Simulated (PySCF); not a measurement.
PySCF input (BP86/def2-TZVPD):

```python
from pyscf import gto, scf, dft

mol = gto.M(
    atom='''
    O     0.84597041   -0.68243539   -0.03783429
    N     0.21645173    0.40634314   -0.02885563
    O    -1.03536567    0.32688515    0.06308297
    ''',
    basis='def2-tzvpd',
    charge=-1,
    spin=0,
    verbose=4,
)

mf = dft.RKS(mol, xc='bp86').density_fit(auxbasis='def2-universal-jkfit')
mf.grids.level = 3
mf.conv_tol = 1e-9
mf.max_cycle = 100
mf.max_memory = 1500
mf.kernel()
if not mf.converged:
    mf = mf.newton()
    mf.kernel(mf.make_rdm1())
mf.analyze()
```

End of the output:

```
Extra cycle  E= -205.26853381752  delta_E= 1.32e-11  |g|= 9.13e-06  |ddm|= 2.03e-05
converged SCF energy = -205.26853381752
**** SCF Summaries ****
Total Energy =                        -205.268533817519511
Nuclear Repulsion Energy =              62.969294114710216
One-electron Energy =                 -412.487971656383422
Two-electron Energy =                  144.250143724153702
Two-electron Coulomb Energy =          168.456509883585227
DFT Exchange-Correlation Energy =      -24.206366159431528
HOMO-LUMO gap [eV] =                     2.909436159604191
**** MO energy ****
MO #1   energy= -18.5421438299427  occ= 2
MO #2   energy= -18.5421429962441  occ= 2
MO #3   energy= -13.8931486026825  occ= 2
MO #4   energy= -0.834436094391407 occ= 2
MO #5   energy= -0.67254122857122  occ= 2
MO #6   energy= -0.308733614634527 occ= 2
MO #7   energy= -0.194381606014833 occ= 2
MO #8   energy= -0.186409604991659 occ= 2
MO #9   energy= -0.170334322562256 occ= 2
MO #10  energy= -0.0293353333882973 occ= 2
MO #11  energy= 0.00683746455448954 occ= 2
MO #12  energy= 0.0442452080812975 occ= 2
MO #13  energy= 0.151165015748051  occ= 0
MO #14  energy= 0.190643333323581  occ= 0
MO #15  energy= 0.193584464225602  occ= 0
MO #16  energy= 0.219195952149389  occ= 0
MO #17  energy= 0.227333405739203  occ= 0
MO #18  energy= 0.254905953298434  occ= 0
MO #19  energy= 0.258466478926618  occ= 0
MO #20  energy= 0.26451221573414   occ= 0
MO #21  energy= 0.338703514026673  occ= 0
MO #22  energy= 0.359583611196814  occ= 0
MO #23  energy= 0.452487135446468  occ= 0
MO #24  energy= 0.468963340949291  occ= 0
MO #25  energy= 0.488541082631186  occ= 0
MO #26  energy= 0.519591238248748  occ= 0
MO #27  energy= 0.546008078981134  occ= 0
MO #28  energy= 0.567018250643337  occ= 0
MO #29  energy= 0.575172396545257  occ= 0
MO #30  energy= 0.577835092122185  occ= 0
MO #31  energy= 0.582842297188571  occ= 0
MO #32  energy= 0.607349909479851  occ= 0
MO #33  energy= 0.625158044132795  occ= 0
MO #34  energy= 0.627138747618331  occ= 0
MO #35  energy= 0.628206139796873  occ= 0
MO #36  energy= 0.646352104813547  occ= 0
MO #37  energy= 0.687068654517204  occ= 0
MO #38  energy= 0.720898693084117  occ= 0
MO #39  energy= 0.721851042428557  occ= 0
MO #40  energy= 0.741765271732639  occ= 0
MO #41  energy= 0.754481754798327  occ= 0
MO #42  energy= 0.826539478364946  occ= 0
MO #43  energy= 0.865548908884159  occ= 0
MO #44  energy= 1.02264679571503   occ= 0
MO #45  energy= 1.03809458399695   occ= 0
MO #46  energy= 1.06066794241647   occ= 0
MO #47  energy= 1.08172164924544   occ= 0
MO #48  energy= 1.10811571052101   occ= 0
MO #49  energy= 1.1526429590392    occ= 0
MO #50  energy= 1.30097866668407   occ= 0
MO #51  energy= 1.3958953917701    occ= 0
MO #52  energy= 1.40613405819403   occ= 0
MO #53  energy= 1.43984381721804   occ= 0
MO #54  energy= 1.47667422422226   occ= 0
MO #55  energy= 1.6171949501303    occ= 0
MO #56  energy= 1.70973237984311   occ= 0
MO #57  energy= 1.88668007527859   occ= 0
MO #58  energy= 1.89568993759548   occ= 0
MO #59  energy= 1.99384037341217   occ= 0
MO #60  energy= 2.00311207052692   occ= 0
MO #61  energy= 2.05390308061984   occ= 0
MO #62  energy= 2.11731449895866   occ= 0
MO #63  energy= 2.25456441581153   occ= 0
MO #64  energy= 2.31273977823763   occ= 0
MO #65  energy= 2.38263787624271   occ= 0
MO #66  energy= 2.39729186490478   occ= 0
MO #67  energy= 2.44626244845755   occ= 0
MO #68  energy= 2.57078139981854   occ= 0
MO #69  energy= 2.76504085259779   occ= 0
MO #70  energy= 2.99248761130223   occ= 0
MO #71  energy= 3.07652656296752   occ= 0
MO #72  energy= 3.08485425694068   occ= 0
MO #73  energy= 3.09443767580883   occ= 0
MO #74  energy= 3.32221400923408   occ= 0
MO #75  energy= 3.40027180693243   occ= 0
MO #76  energy= 3.40950923250225   occ= 0
MO #77  energy= 3.7977736420376    occ= 0
MO #78  energy= 3.92403478094321   occ= 0
MO #79  energy= 3.96483427697326   occ= 0
MO #80  energy= 4.02382503910223   occ= 0
MO #81  energy= 4.18106725366433   occ= 0
MO #82  energy= 4.26647000138002   occ= 0
MO #83  energy= 4.34079995751969   occ= 0
MO #84  energy= 4.74787071471385   occ= 0
MO #85  energy= 4.76856527203043   occ= 0
MO #86  energy= 4.78461716698803   occ= 0
MO #87  energy= 4.8469577699294    occ= 0
MO #88  energy= 4.91136302831505   occ= 0
MO #89  energy= 5.25080902098236   occ= 0
MO #90  energy= 5.26517620543803   occ= 0
MO #91  energy= 5.27168723254125   occ= 0
MO #92  energy= 5.27650915560407   occ= 0
MO #93  energy= 5.30139105674717   occ= 0
MO #94  energy= 5.34512428177895   occ= 0
MO #95  energy= 5.35555932946719   occ= 0
MO #96  energy= 5.52468200940695   occ= 0
MO #97  energy= 5.66343996377645   occ= 0
MO #98  energy= 5.74006943643866   occ= 0
MO #99  energy= 6.08406271410885   occ= 0
MO #100 energy= 6.3331832225347    occ= 0
MO #101 energy= 6.40618649516294   occ= 0
MO #102 energy= 6.50897397706274   occ= 0
MO #103 energy= 6.51679535944757   occ= 0
MO #104 energy= 6.53574897199787   occ= 0
MO #105 energy= 6.54235648152286   occ= 0
MO #106 energy= 6.70113370196052   occ= 0
MO #107 energy= 6.94565919456241   occ= 0
MO #108 energy= 6.96179603905367   occ= 0
MO #109 energy= 7.00399410079363   occ= 0
MO #110 energy= 7.1241440584895    occ= 0
MO #111 energy= 7.16721630754023   occ= 0
MO #112 energy= 7.2917348348263    occ= 0
MO #113 energy= 7.60861355117733   occ= 0
MO #114 energy= 7.81066424849072   occ= 0
MO #115 energy= 31.9173757238781   occ= 0
MO #116 energy= 43.8968920851067   occ= 0
MO #117 energy= 43.928928057876    occ= 0
 ** Mulliken pop on meta-lowdin orthogonal AOs  **
 ** Mulliken pop  **
pop of  0 O 1s            1.99994
pop of  0 O 2s            1.78243
pop of  0 O 3s            0.01985
pop of  0 O 4s            0.00754
pop of  0 O 5s            0.00658
pop of  0 O 6s            0.00245
pop of  0 O 2px           1.74933
pop of  0 O 2py           1.44151
pop of  0 O 2pz           1.50012
pop of  0 O 3px           0.01499
pop of  0 O 3py           0.00272
pop of  0 O 3pz           0.00358
pop of  0 O 4px           0.00186
pop of  0 O 4py           0.00112
pop of  0 O 4pz           0.00004
pop of  0 O 5px           0.00057
pop of  0 O 5py           0.00104
pop of  0 O 5pz           0.00006
pop of  0 O 3dxy          0.00513
pop of  0 O 3dyz          0.00157
pop of  0 O 3dz^2         0.00177
pop of  0 O 3dxz          0.00053
pop of  0 O 3dx2-y2       0.00214
pop of  0 O 4dxy          0.00079
pop of  0 O 4dyz          0.00001
pop of  0 O 4dz^2         0.00028
pop of  0 O 4dxz          0.00021
pop of  0 O 4dx2-y2       0.00081
pop of  0 O 5dxy          0.00038
pop of  0 O 5dyz          0.00040
pop of  0 O 5dz^2         0.00010
pop of  0 O 5dxz          0.00057
pop of  0 O 5dx2-y2       0.00244
pop of  0 O 4f-3          0.00021
pop of  0 O 4f-2          0.00010
pop of  0 O 4f-1          0.00019
pop of  0 O 4f+0          0.00004
pop of  0 O 4f+1          0.00007
pop of  0 O 4f+2          0.00005
pop of  0 O 4f+3          0.00058
pop of  1 N 1s            1.99991
pop of  1 N 2s            1.50965
pop of  1 N 3s            0.04563
pop of  1 N 4s            0.00602
pop of  1 N 5s            0.00308
pop of  1 N 6s            0.00077
pop of  1 N 2px           1.00607
pop of  1 N 2py           1.28034
pop of  1 N 2pz           0.98123
pop of  1 N 3px           0.01197
pop of  1 N 3py           0.00542
pop of  1 N 3pz           0.00029
pop of  1 N 4px           0.00043
pop of  1 N 4py           0.00032
pop of  1 N 4pz           0.00001
pop of  1 N 3dxy          0.00735
pop of  1 N 3dyz          0.00325
pop of  1 N 3dz^2         0.00406
pop of  1 N 3dxz          0.00520
pop of  1 N 3dx2-y2       0.00678
pop of  1 N 4dxy          0.00210
pop of  1 N 4dyz          0.00017
pop of  1 N 4dz^2         0.00028
pop of  1 N 4dxz          0.00054
pop of  1 N 4dx2-y2       0.00109
pop of  1 N 5dxy          0.00395
pop of  1 N 5dyz          0.00036
pop of  1 N 5dz^2         0.00006
pop of  1 N 5dxz          0.00079
pop of  1 N 5dx2-y2       0.00241
pop of  1 N 4f-3          0.00018
pop of  1 N 4f-2          0.00005
pop of  1 N 4f-1          0.00031
pop of  1 N 4f+0          0.00017
pop of  1 N 4f+1          0.00032
pop of  1 N 4f+2          0.00005
pop of  1 N 4f+3          0.00128
pop of  2 O 1s            1.99994
pop of  2 O 2s            1.78243
pop of  2 O 3s            0.01985
pop of  2 O 4s            0.00754
pop of  2 O 5s            0.00658
pop of  2 O 6s            0.00245
pop of  2 O 2px           1.29478
pop of  2 O 2py           1.89931
pop of  2 O 2pz           1.49687
pop of  2 O 3px           0.00510
pop of  2 O 3py           0.01268
pop of  2 O 3pz           0.00351
pop of  2 O 4px           0.00224
pop of  2 O 4py           0.00074
pop of  2 O 4pz           0.00004
pop of  2 O 5px           0.00149
pop of  2 O 5py           0.00011
pop of  2 O 5pz           0.00007
pop of  2 O 3dxy          0.00139
pop of  2 O 3dyz          0.00013
pop of  2 O 3dz^2         0.00174
pop of  2 O 3dxz          0.00205
pop of  2 O 3dx2-y2       0.00583
pop of  2 O 4dxy          0.00087
pop of  2 O 4dyz          0.00014
pop of  2 O 4dz^2         0.00028
pop of  2 O 4dxz          0.00008
pop of  2 O 4dx2-y2       0.00072
pop of  2 O 5dxy          0.00270
pop of  2 O 5dyz          0.00012
pop of  2 O 5dz^2         0.00010
pop of  2 O 5dxz          0.00085
pop of  2 O 5dx2-y2       0.00012
pop of  2 O 4f-3          0.00022
pop of  2 O 4f-2          0.00002
pop of  2 O 4f-1          0.00001
pop of  2 O 4f+0          0.00005
pop of  2 O 4f+1          0.00024
pop of  2 O 4f+2          0.00014
pop of  2 O 4f+3          0.00055
 ** Mulliken atomic charges  **
charge of    0O =     -0.55407
charge of    1N =      0.10813
charge of    2O =     -0.55407

WARN: System has nonzero charge -1; the dipole moment is origin-dependent.
Location of origin: [0. 0. 0.]

Dipole moment(X, Y, Z, Debye):  0.18152,  0.34076, -0.02420
```

It need not be the lowest isomer of its formula. Whether it binds its extra electron was not tested at this geometry.
